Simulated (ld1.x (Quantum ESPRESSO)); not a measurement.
# LDA (PZ) ultrasoft dataset for ytterbium, fully relativistic all-electron reference.

The input file (ld1.x (Quantum ESPRESSO) 7.5):

```
&input
   title='Yb', zed=70., rel=2, dft='PZ', iswitch=3,
   config='[Xe] 4f14 5d0 6s2 6p0', rel_dist='average',
   nld=5, rlderiv=3.60, eminld=-6.0, emaxld=5.0, deld=0.02
 /
 &inputp
   pseudotype=3, tm=.true., lloc=-1, rcloc=3.25,
   nlcc=.true., new_core_ps=.true., rcore=0.90,
   which_augfun='PSQ', rmatch_augfun=2.00,
   file_pseudopw='Yb.UPF', file_wfcaegen='ae.wfc', file_wfcncgen='nc.wfc', file_beta='beta', file_chi='chi', file_wfcusgen='us.wfc'
 /
6
5S  1  0   2.00   0.00  1.80  2.15  0.0
6S  2  0   2.00   0.00  1.80  2.15  0.0
5P  2  1   6.00   0.00  1.95  2.00  0.0
6P  3  1   0.00   0.00  1.95  2.00  0.0
5D  3  2   0.00   0.00  3.10  3.30  0.0
5D  3  2   0.00   0.60  3.10  3.30  0.0
 &test
   configts(1)='5s2 5p6 5d0 6s2 6p0'
 /
```

Command:

```bash
ld1.x < Yb.in > Yb.out
```

Resulting log (shortened: banner, matrices, multipoles, cross overlaps and the repeated all-electron block are left out):

```
Program LD1 v.7.5
 state nlj           4           3   2.5000000000000000       not converged
 state nlj           4           3   3.5000000000000000       not converged
 state nlj           4           3   2.5000000000000000       not converged
 state nlj           4           3   3.5000000000000000       not converged
 state nlj           5           2   1.5000000000000000       not converged
 state nlj           5           2   2.5000000000000000       not converged
 state nlj           6           0  0.50000000000000000       not converged
 state nlj           6           1  0.50000000000000000       not converged
 state nlj           6           1   1.5000000000000000       not converged
 classical turning point too close to mesh           5           2           2
 classical turning point too close to mesh           5           2          -3
 classical turning point too close to mesh           4           3           3
 classical turning point too close to mesh           4           3          -4
     --------------------------- All-electron run ----------------------------

     Yb
     dirac relativistic calculation

     atomic number is 70.00
     dft =PZ   lsd =0 sic =0 latt =0  beta=0.20 tr2=1.0E-14
     Exchange-correlation= PZ
                           (   1   1   0   0   0   0   0)
     mesh =1269 r(mesh) =  99.63413 a.u. xmin = -7.00 dx = 0.01250
     1 Ry =  13.60569312 eV, c = 137.03599908

     n l j   nl                  e(Ry)          e(Ha)          e(eV)
     Spin orbit split results
     1 0 0.5 1S 1( 2.00)     -4491.8693     -2245.9347    -61114.9959
     2 0 0.5 2S 1( 2.00)      -760.6629      -380.3314    -10349.3459
     2 1 0.5 2P 1( 2.00)      -725.7339      -362.8669     -9874.1125
     2 1 1.5 2P 1( 4.00)      -648.8589      -324.4295     -8828.1752
     3 0 0.5 3S 1( 2.00)      -171.4068       -85.7034     -2332.1086
     3 1 0.5 3P 1( 2.00)      -155.9711       -77.9856     -2122.0953
     3 1 1.5 3P 1( 4.00)      -139.6593       -69.8296     -1900.1612
     4 0 0.5 4S 1( 2.00)       -33.6772       -16.8386      -458.2017
     4 1 0.5 4P 1( 2.00)       -27.4348       -13.7174      -373.2699
     4 1 1.5 4P 1( 4.00)       -23.7263       -11.8631      -322.8124
     3 2 1.5 3D 1( 4.00)      -113.3155       -56.6577     -1541.7357
     3 2 2.5 3D 1( 6.00)      -109.7486       -54.8743     -1493.2064
     5 0 0.5 5S 1( 2.00)        -4.0418        -2.0209       -54.9920
     5 1 0.5 5P 1( 2.00)        -2.3516        -1.1758       -31.9946
     5 1 1.5 5P 1( 4.00)        -1.9000        -0.9500       -25.8514
     4 2 1.5 4D 1( 4.00)       -13.4464        -6.7232      -182.9471
     4 2 2.5 4D 1( 6.00)       -12.7713        -6.3856      -173.7617
     4 3 2.5 4F 1( 6.00)        -0.2931        -0.1465        -3.9874
     4 3 3.5 4F 1( 8.00)        -0.1961        -0.0980        -2.6679
     5 2 1.5 5D 1( 0.00)        -0.0705        -0.0352        -0.9587
     5 2 2.5 5D 1( 0.00)        -0.0563        -0.0281        -0.7656
     6 0 0.5 6S 1( 2.00)        -0.3004        -0.1502        -4.0877
     6 1 0.5 6P 1( 0.00)        -0.0997        -0.0498        -1.3562
     6 1 1.5 6P 1( 0.00)        -0.0797        -0.0399        -1.0847
     Averaged results
     1 0     1S 1( 2.00)     -4491.8693     -2245.9347    -61114.9959
     2 0     2S 1( 2.00)      -760.6629      -380.3314    -10349.3459
     2 1     2P 1( 6.00)      -674.4839      -337.2420     -9176.8210
     3 0     3S 1( 2.00)      -171.4068       -85.7034     -2332.1086
     3 1     3P 1( 6.00)      -145.0966       -72.5483     -1974.1393
     4 0     4S 1( 2.00)       -33.6772       -16.8386      -458.2017
     4 1     4P 1( 6.00)       -24.9625       -12.4812      -339.6315
     3 2     3D 1(10.00)      -111.1754       -55.5877     -1512.6181
     5 0     5S 1( 2.00)        -4.0418        -2.0209       -54.9920
     5 1     5P 1( 6.00)        -2.0506        -1.0253       -27.8992
     4 2     4D 1(10.00)       -13.0413        -6.5206      -177.4359
     4 3     4F 1(14.00)        -0.2377        -0.1188        -3.2334
     5 2     5D 1( 0.00)        -0.0619        -0.0310        -0.8429
     6 0     6S 1( 2.00)        -0.3004        -0.1502        -4.0877
     6 1     6P 1( 0.00)        -0.0864        -0.0432        -1.1752

     final scf error:  2.1E-15 reached in  37 iterations

     Etot =  -28134.617912 Ry,  -14067.308956 Ha, -382790.977444 eV

     Ekin =   31254.879109 Ry,   15627.439555 Ha,  425244.293759 eV
     Encl =  -69890.441503 Ry,  -34945.220752 Ha, -950907.899321 eV
     Eh   =   11072.771515 Ry,    5536.385758 Ha,  150652.731255 eV
     Exc  =    -571.827033 Ry,    -285.913517 Ha,   -7780.103136 eV

     normalization and overlap integrals

     s(1S/1S) =  1.000000  <r> =   0.0197  <r2> =    0.0005  r(max) =   0.0125
     s(2S/2S) =  1.000000  <r> =   0.0828  <r2> =    0.0082  r(max) =   0.0708
     s(2P/2P) =  1.000000  <r> =   0.0687  <r2> =    0.0059  r(max) =   0.0531
     s(2P/2P) =  1.000000  <r> =   0.0762  <r2> =    0.0071  r(max) =   0.0594
     s(3S/3S) =  1.000000  <r> =   0.2165  <r2> =    0.0537  r(max) =   0.1997
     s(3P/3P) =  1.000000  <r> =   0.2062  <r2> =    0.0495  r(max) =   0.1876
     s(3P/3P) =  1.000000  <r> =   0.2203  <r2> =    0.0563  r(max) =   0.1997
     s(4S/4S) =  1.000000  <r> =   0.4880  <r2> =    0.2693  r(max) =   0.4557
     s(4P/4P) =  1.000000  <r> =   0.4957  <r2> =    0.2801  r(max) =   0.4557
     s(4P/4P) =  1.000000  <r> =   0.5284  <r2> =    0.3180  r(max) =   0.4851
     s(3D/3D) =  1.000000  <r> =   0.1936  <r2> =    0.0440  r(max) =   0.1575
     s(3D/3D) =  1.000000  <r> =   0.1979  <r2> =    0.0459  r(max) =   0.1615
     s(5S/5S) =  1.000000  <r> =   1.2086  <r2> =    1.6491  r(max) =   1.0661
     s(5P/5P) =  1.000000  <r> =   1.3689  <r2> =    2.1415  r(max) =   1.1636
     s(5P/5P) =  1.000000  <r> =   1.4912  <r2> =    2.5468  r(max) =   1.2542
     s(4D/4D) =  1.000000  <r> =   0.5536  <r2> =    0.3564  r(max) =   0.4851
     s(4D/4D) =  1.000000  <r> =   0.5652  <r2> =    0.3714  r(max) =   0.4973
     s(4F/4F) =  1.000000  <r> =   0.7778  <r2> =    0.8476  r(max) =   0.4790
     s(4F/4F) =  1.000000  <r> =   0.8039  <r2> =    0.9267  r(max) =   0.4851
     s(5D/5D) =  1.000000  <r> =   3.5367  <r2> =   16.5099  r(max) =   2.0678
     s(5D/5D) =  1.000000  <r> =   3.8012  <r2> =   19.1358  r(max) =   2.1739
     s(6S/6S) =  1.000000  <r> =   3.8702  <r2> =   17.1317  r(max) =   3.2027
     s(6P/6P) =  1.000000  <r> =   5.3881  <r2> =   33.6866  r(max) =   4.3776
     s(6P/6P) =  1.000000  <r> =   5.8572  <r2> =   39.7921  r(max) =   4.7779

     ------------------------ End of All-electron run ------------------------

     --------------------- Generating US pseudopotential ---------------------

      Generating local potential from pseudized AE potential:
      Matching radius rcloc =   3.2500

      Local pseudo, rcloc= 3.243 Estimated cut-off energy=     2.30 Ry

      Computing core charge for nlcc:

       r > 0.91 : true rho core
      Core charge pseudized with two Bessel functions
      Integrated core pseudo-charge :  29.83

     Fully relativistic calculation: |psi|^2

     Wfc 5S LC norm =  0.99967486 SC norm =  0.00032514 missing  0.00000000

     Wfc 6S LC norm =  0.99997021 SC norm =  0.00002838 missing  0.00000141

     Wfc 5P LC norm =  0.99974782 SC norm =  0.00025217 missing  0.00000001

     Wfc 5P LC norm =  0.99978678 SC norm =  0.00021319 missing  0.00000003

     Wfc 6P LC norm =  0.99998559 SC norm =  0.00001424 missing  0.00000017

     Wfc 6P LC norm =  0.99998764 SC norm =  0.00001030 missing  0.00000206

     Wfc 5D LC norm =  0.99995552 SC norm =  0.00004439 missing  0.00000009

     Wfc 5D LC norm =  0.99996138 SC norm =  0.00003601 missing  0.00000261
      Wfc-us  5S rcutus= 2.174  Estimated cut-off energy=    11.94 Ry
      Wfc-us  6S rcutus= 2.174  Estimated cut-off energy=    24.34 Ry
      Wfc-us  5P rcutus= 2.017  Estimated cut-off energy=    20.65 Ry
      Wfc-us  5P rcutus= 2.017  Estimated cut-off energy=    20.31 Ry
      Wfc-us  6P rcutus= 2.017  Estimated cut-off energy=    37.11 Ry
      Wfc-us  6P rcutus= 2.017  Estimated cut-off energy=    33.83 Ry
      Wfc-us  5D rcutus= 3.325  Estimated cut-off energy=    10.25 Ry
      Wfc-us  5D rcutus= 3.325  Estimated cut-off energy=    10.21 Ry
      Wfc-us  5D rcutus= 3.325  Estimated cut-off energy=    17.61 Ry
      Wfc-us  5D rcutus= 3.325  Estimated cut-off energy=    17.03 Ry

     Q pseudized with Bessel functions
     Expected ecutrho=     120.6086 due to l1=  2   l2=  2

     ------------------- End of pseudopotential generation -------------------

 state nlj           4           3   2.5000000000000000       not converged
 state nlj           4           3   3.5000000000000000       not converged
 state nlj           4           3   2.5000000000000000       not converged
 state nlj           4           3   3.5000000000000000       not converged
 state nlj           5           2   1.5000000000000000       not converged
 state nlj           5           2   2.5000000000000000       not converged
 state nlj           6           0  0.50000000000000000       not converged
 state nlj           6           1  0.50000000000000000       not converged
 state nlj           6           1   1.5000000000000000       not converged
 classical turning point too close to mesh           5           2           2
 classical turning point too close to mesh           5           2          -3
 classical turning point too close to mesh           4           3           3
 classical turning point too close to mesh           4           3          -4
     Computing logarithmic derivative in   3.60663
     Computing logarithmic derivative in   3.60663
     Computing the partial wave expansion
     R is outside the sphere for l=    0 j= 0.50
     R is outside the sphere for l=    0 j= 0.50
     R is outside the sphere for l=    1 j= 0.50
     R is outside the sphere for l=    1 j= 0.50
     R is outside the sphere for l=    1 j= 1.50
     R is outside the sphere for l=    1 j= 1.50
     R is outside the sphere for l=    2 j= 1.50
     R is outside the sphere for l=    2 j= 1.50
     R is outside the sphere for l=    2 j= 2.50
     R is outside the sphere for l=    2 j= 2.50

     ---------------------- Testing the pseudopotential ----------------------

     Yb
     dirac relativistic calculation

     atomic number is 70.00   valence charge is 10.00
     dft =PZ   lsd =0 sic =0 latt =0  beta=0.20 tr2=1.0E-14
     mesh =1269 r(mesh) =  99.63413 xmin = -7.00 dx = 0.01250

     n l  j  nl             e AE (Ry)       e PS (Ry)    De AE-PS (Ry)
     1 0 0.5 5S   1( 2.00)       -4.04184       -4.04184        0.00000
     2 1 0.5 5P   1( 2.00)       -2.35156       -2.35156        0.00000
     2 1 1.5 5P   1( 4.00)       -1.90004       -1.90004       -0.00000
     3 2 1.5 5D   1( 0.00)       -0.07047       -0.07047       -0.00000
     3 2 2.5 5D   1( 0.00)       -0.05627       -0.05627        0.00000
     2 0 0.5 6S   1( 2.00)       -0.30044       -0.30044        0.00000
     3 1 0.5 6P   1( 0.00)       -0.09968       -0.09967       -0.00000
     3 1 1.5 6P   1( 0.00)       -0.07972       -0.07972       -0.00000

     eps = 2.3E-15  iter =  3

     Etot =  -28134.617912 Ry,  -14067.308956 Ha, -382790.977444 eV
     Etotps =  -169.541924 Ry,     -84.770962 Ha,   -2306.735390 eV

     Ekin =      25.080101 Ry,      12.540050 Ha,     341.232155 eV
     Encl =    -108.862548 Ry,     -54.431274 Ha,   -1481.150427 eV
     Ehrt =      53.226590 Ry,      26.613295 Ha,     724.184649 eV
     Ecxc =    -112.661434 Ry,     -56.330717 Ha,   -1532.836895 eV
     (Ecc =     -96.591557 Ry,     -48.295778 Ha,   -1314.195080 eV)
     Epseu=     -26.324633 Ry,     -13.162316 Ha,    -358.164872 eV

     ---------------------- End of pseudopotential test ----------------------
```

Generation and configuration tests took about 5.7 s on one core of a shared server CPU.

Transferability test of the new file with ld1.x, input:

```
&input
   title='Yb', zed=70., rel=2, dft='PZ', iswitch=2,
   config='[Xe] 4f14 5d0 6s2 6p0', rel_dist='average'
 /
 &test
   file_pseudo='Yb.UPF', nconf=8,
   configts(1)='5s2 5p6 5d0 6s2 6p0',
   configts(2)='5s2 5p6 5d0 6s1 6p0',
   configts(3)='5s2 5p6 5d0 6s0 6p0',
   configts(4)='5s2 5p6 5d0 6s1.5 6p0',
   configts(5)='5s2 5p5 5d0 6s2 6p0',
   configts(6)='5s2 5p6 5d0 6s1 6p1',
   configts(7)='5s2 5p6 5d1 6s0 6p0',
   configts(8)='5s2 5p6 5d1 6s1 6p0'
 /
```

```bash
ld1.x < Yb.test.in > Yb.test.out
```

Pseudopotential blocks of its output, shortened (energy terms left out; the distinct warnings before each block abridged to one line each):

```
     ---------------------- Testing the pseudopotential ----------------------

     n l  j  nl             e AE (Ry)       e PS (Ry)    De AE-PS (Ry)
     1 0 0.5 5S   1( 2.00)       -4.04184       -4.04184        0.00000
     2 1 0.5 5P   1( 2.00)       -2.35156       -2.35156        0.00000
     2 1 1.5 5P   1( 4.00)       -1.90004       -1.90004       -0.00000
     3 2 1.5 5D   1( 0.00)       -0.07047       -0.07047       -0.00000
     3 2 2.5 5D   1( 0.00)       -0.05627       -0.05627        0.00000
     2 0 0.5 6S   1( 2.00)       -0.30044       -0.30044        0.00000
     3 1 0.5 6P   1( 0.00)       -0.09968       -0.09967       -0.00000
     3 1 1.5 6P   1( 0.00)       -0.07972       -0.07972       -0.00000

     eps = 2.3E-15  iter =  3

     Etot =  -28134.617912 Ry,  -14067.308956 Ha, -382790.977444 eV
     Etotps =  -169.541924 Ry,     -84.770962 Ha,   -2306.735390 eV

     ---------------------- End of pseudopotential test ----------------------

          Warning: n=1, l=0 expected 0 nodes, found 1
     Warning: n=2, l=1 expected 0 nodes, found 1
     ---------------------- Testing the pseudopotential ----------------------

     n l  j  nl             e AE (Ry)       e PS (Ry)    De AE-PS (Ry)
     1 0 0.5 5S   1( 2.00)       -4.54776       -4.57636        0.02860  !
     2 1 0.5 5P   1( 2.00)       -2.85683       -2.88114        0.02431  !
     2 1 1.5 5P   1( 4.00)       -2.40418       -2.42021        0.01603  !
     3 2 1.5 5D   1( 0.00)       -0.50957       -0.51487        0.00530  !
     3 2 2.5 5D   1( 0.00)       -0.48791       -0.49298        0.00507  !
     2 0 0.5 6S   1( 1.00)       -0.70262       -0.70965        0.00703  !
     3 1 0.5 6P   1( 0.00)       -0.44323       -0.44538        0.00215
     3 1 1.5 6P   1( 0.00)       -0.40672       -0.40860        0.00188

     eps = 9.0E-15  iter = 29

     Etot =  -28134.120715 Ry,  -14067.060358 Ha, -382784.212740 eV
     Etotps =  -169.042009 Ry,     -84.521004 Ha,   -2299.933695 eV
     dEtot_ae =       0.497197 Ry
     dEtot_ps =       0.499915 Ry,   Delta E=      -0.002719 Ry

     ---------------------- End of pseudopotential test ----------------------

          ---------------------- Testing the pseudopotential ----------------------

     n l  j  nl             e AE (Ry)       e PS (Ry)    De AE-PS (Ry)
     1 0 0.5 5S   1( 2.00)       -5.13608       -5.22663        0.09055  !
     2 1 0.5 5P   1( 2.00)       -3.44289       -3.51985        0.07696  !
     2 1 1.5 5P   1( 4.00)       -2.98741       -3.03714        0.04974  !
     3 2 1.5 5D   1( 0.00)       -1.01483       -1.03684        0.02201  !
     3 2 2.5 5D   1( 0.00)       -0.98617       -1.00962        0.02345  !
     2 0 0.5 6S   1( 0.00)       -1.12191       -1.16133        0.03942  !
     3 1 0.5 6P   1( 0.00)       -0.79726       -0.81975        0.02249  !
     3 1 1.5 6P   1( 0.00)       -0.74143       -0.76456        0.02313  !

     eps = 8.6E-15  iter = 26

     Etot =  -28133.204478 Ry,  -14066.602239 Ha, -382771.746690 eV
     Etotps =  -168.107640 Ry,     -84.053820 Ha,   -2287.220955 eV
     dEtot_ae =       1.413434 Ry
     dEtot_ps =       1.434284 Ry,   Delta E=      -0.020850 Ry

     ---------------------- End of pseudopotential test ----------------------

          ---------------------- Testing the pseudopotential ----------------------

     n l  j  nl             e AE (Ry)       e PS (Ry)    De AE-PS (Ry)
     1 0 0.5 5S   1( 2.00)       -4.28279       -4.29444        0.01166  !
     2 1 0.5 5P   1( 2.00)       -2.59235       -2.60227        0.00991  !
     2 1 1.5 5P   1( 4.00)       -2.14045       -2.14714        0.00669  !
     3 2 1.5 5D   1( 0.00)       -0.27844       -0.28040        0.00195
     3 2 2.5 5D   1( 0.00)       -0.26013       -0.26192        0.00179
     2 0 0.5 6S   1( 1.50)       -0.49503       -0.49736        0.00233
     3 1 0.5 6P   1( 0.00)       -0.26412       -0.26471        0.00059
     3 1 1.5 6P   1( 0.00)       -0.23580       -0.23628        0.00048

     eps = 4.9E-15  iter = 35

     Etot =  -28134.419682 Ry,  -14067.209841 Ha, -382788.280385 eV
     Etotps =  -169.343194 Ry,     -84.671597 Ha,   -2304.031526 eV
     dEtot_ae =       0.198230 Ry
     dEtot_ps =       0.198730 Ry,   Delta E=      -0.000500 Ry

     ---------------------- End of pseudopotential test ----------------------
```

The test run then stopped with an error in chargeps: “negative rho”.
